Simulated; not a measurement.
Two members of one family (Series Nb(NMe)X3), computed with an electronic-structure code in the gas phase; def2 core potentials for Nb, no spin–orbit coupling. The two geometries come from different levels. Binding counts from free atoms in the multiplicity of their measured ground term, without zero-point energy. Names give formal oxidation states. A dash marks a value that wasn't run or was left out as unsound. The structures are stationary points that may keep the symmetry of their start. Remarks come from the PBE and PBE0 runs and from stability tests at other levels; not every state was tested. HOMO above LUMO (over both spins in singlets and doublets, within one spin in higher multiplets; at PBE or PBE0), or a gap under 0.15 eV within one spin, warns that the state may not be the lowest or that an electron is smeared out.

First: Nb(NMe)(NH2)3 (singlet, charge 0, PBE0-D4/def2-SVP geometry).

```xyz
15

Nb    0.3471    0.1172   -0.4953
N    -0.6399   -0.2160    0.9133
C    -1.4386   -0.4850    2.0513
H    -1.0294   -1.3228    2.6460
H    -1.5004    0.3937    2.7206
H    -2.4723   -0.7560    1.7680
N     1.1348   -1.6113   -1.1051
H     0.8443   -2.5434   -0.8255
H     2.0230   -1.6790   -1.5952
N     1.7690    1.4033    0.0524
H     2.1980    2.0696   -0.5868
H     2.0395    1.6433    1.0014
N    -0.8377    0.9031   -1.8938
H    -0.6645    0.8087   -2.8920
H    -1.7730    1.2746   -1.7595
```

| level | HOMO (eV) | LUMO (eV) | gap (eV) | vertical triplet (eV) | binding per atom (eV) |
| --- | --- | --- | --- | --- | --- |
| PBE-D4/def2-TZVP | -5.24 | -0.71 | 4.52 | – | 4.02 |
| r2SCAN-D4/def2-TZVP | -5.52 | -0.56 | 4.96 | 4.47 | 3.86 |
| PBE0-D4/def2-SVP | -6.39 | 0.34 | 6.73 | – | 3.89 |
| PBE0-D4/def2-TZVP | -6.57 | 0.12 | 6.70 | 4.34 | 3.87 |
| BHLYP-D4/def2-TZVP | -7.85 | 0.58 | 8.43 | – | 3.73 |

Metal–donor distances: 4 × N 1.75 to 1.99 Å. Remarks: gap within one spin near zero at PBE or PBE0 (triplet), HOMO above LUMO (triplet).

Second: Nb(NMe)(NMe2)3 (singlet, charge 0, PBE-D4/def2-SVP geometry).

```xyz
33

Nb   -0.003    0.212    0.175
N    -0.018    1.581    1.304
C    -0.032    2.677    2.210
H    -0.749    2.513    3.049
H     0.972    2.850    2.666
H    -0.330    3.626    1.707
N    -0.576    0.912   -1.631
C    -1.143    2.205   -1.953
C    -0.339    0.096   -2.805
H    -0.482    2.791   -2.642
H    -1.293    2.803   -1.034
H    -2.132    2.109   -2.465
H     0.127   -0.877   -2.537
H    -1.283   -0.136   -3.359
H     0.354    0.591   -3.531
N    -1.300   -1.168    0.878
C    -1.954   -1.207    2.169
C    -1.734   -2.233   -0.003
H    -3.067   -1.133    2.076
H    -1.608   -0.370    2.806
H    -1.741   -2.161    2.714
H    -1.245   -2.162   -1.000
H    -1.496   -3.246    0.405
H    -2.838   -2.204   -0.188
N     1.885   -0.506    0.124
C     3.084    0.085    0.677
C     2.119   -1.815   -0.453
H     3.537   -0.557    1.474
H     2.861    1.074    1.121
H     3.873    0.231   -0.102
H     1.178   -2.265   -0.840
H     2.839   -1.780   -1.308
H     2.532   -2.538    0.294
```

**Question.** Estimate the same table for the second.

**Answer.** 
| level | HOMO (eV) | LUMO (eV) | gap (eV) | vertical triplet (eV) | binding per atom (eV) |
| --- | --- | --- | --- | --- | --- |
| PBE-D4/def2-TZVP | -4.39 | -0.82 | 3.57 | 3.62 | 4.14 |
| r2SCAN-D4/def2-TZVP | -4.60 | -0.68 | 3.91 | 3.72 | 4.03 |
| PBE0-D4/def2-SVP | -5.47 | 0.14 | 5.60 | – | 4.09 |
| PBE0-D4/def2-TZVP | -5.56 | -0.03 | 5.53 | 3.83 | 4.04 |
| BHLYP-D4/def2-TZVP | -6.71 | 0.79 | 7.50 | – | 3.91 |

Metal–donor distances: 4 × N 1.77 to 2.02 Å. Remarks: gap within one spin near zero at PBE or PBE0 (triplet).

Wall time of the runs: PBE0-D4/def2-SVP single point (2 runs, 15 to 33 atoms), 2.7 to 2.9 s each on 2 threads, plus one NVIDIA H100 GPU for one of the runs; BHLYP-D4/def2-TZVP single point (2 runs, 15 to 33 atoms), 2.6 to 6 s each on 2 threads, plus one NVIDIA H100 GPU for one of the runs; PBE-D4/def2-TZVP single point (5 runs, 15 to 33 atoms), 3.4 to 6.5 s each on 2 threads, plus one NVIDIA H100 GPU for 4 of the runs; r2SCAN-D4/def2-TZVP single point (4 runs, 15 to 33 atoms), 3.3 to 63 s each on 2 threads, plus one NVIDIA H100 GPU for 2 of the runs; PBE0-D4/def2-TZVP single point (7 runs, 15 to 33 atoms), 3.7 to 41 s each on 2 threads, plus one NVIDIA H100 GPU for 4 of the runs; PBE-D4/def2-SVP relaxation (33 atoms), 36 s on one NVIDIA H100 GPU, with 2 threads; PBE0-D4/def2-SVP relaxation (15 atoms), 77 s on 2 threads. They ran on 2 threads of AMD EPYC 7R13, plus one NVIDIA H100 GPU for 13 of the runs. The times give a sense of scale, and aren't a controlled comparison. The hosts and some GPUs were shared, so the times are rough. The program was a development build.
